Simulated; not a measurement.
**A family of molecules: the atomisation energy (no zero-point term)**

One atom is swapped for its congeners: C2H2F4 (norflurane) `FCC(F)(F)F`; GeH2(CF3)F; SnH2(CF3)F. The Si member is missing. All are singlets with charge 0.

Shapes, held fixed at every level: PBE0-D4/def2-TZVP. Programs: an electronic-structure code. Values in eV.

How should the atomisation energy change along the series?

At CCSD(T)/def2-TZVPP the atomisation energy falls at every step, from 32.09 to 26.66 eV. Every level shows the same order. For atoms past krypton def2 sets carry core potentials with scalar relativity. Relativity is left out for Ge unless named. Correlated rows may include outer-core shells of Ge, Sn, which these sets cover unevenly. Spin-orbit coupling, which grows down the group, is left out (summed over each molecule's free atoms 0.07, 0.19, 0.38 eV).

```json
{"level": "HF/def2-SVP", "C2H2F4": "23.30", "GeH2(CF3)F": "19.75", "SnH2(CF3)F": "17.90"}
{"level": "PBE0-D4/def2-TZVPP", "C2H2F4": "33.20", "GeH2(CF3)F": "28.91", "SnH2(CF3)F": "27.30"}
{"level": "r2SCAN0-D4/def2-TZVPP", "C2H2F4": "32.22", "GeH2(CF3)F": "28.22", "SnH2(CF3)F": "26.53"}
{"level": "wB97X-V/def2-TZVPP", "C2H2F4": "33.15", "GeH2(CF3)F": "29.27", "SnH2(CF3)F": "27.73"}
{"level": "CCSD/def2-TZVPP", "C2H2F4": "31.43", "GeH2(CF3)F": "27.71", "SnH2(CF3)F": "26.01"}
{"level": "CCSD(T)/def2-TZVPP", "C2H2F4": "32.09", "GeH2(CF3)F": "28.34", "SnH2(CF3)F": "26.66"}
```

Time and hardware: 15 timed runs behind this (inputs of 8 atoms) needed 1.9 s to 4.4 min of wall time each (median 5 s), on 2 to 4 threads of AMD EPYC 7R13 or Arm Neoverse V1 (where recorded), plus one NVIDIA H100 GPU for 2 of the runs. Some hosts and some GPUs were shared, so the times are rough. The program was a development build.
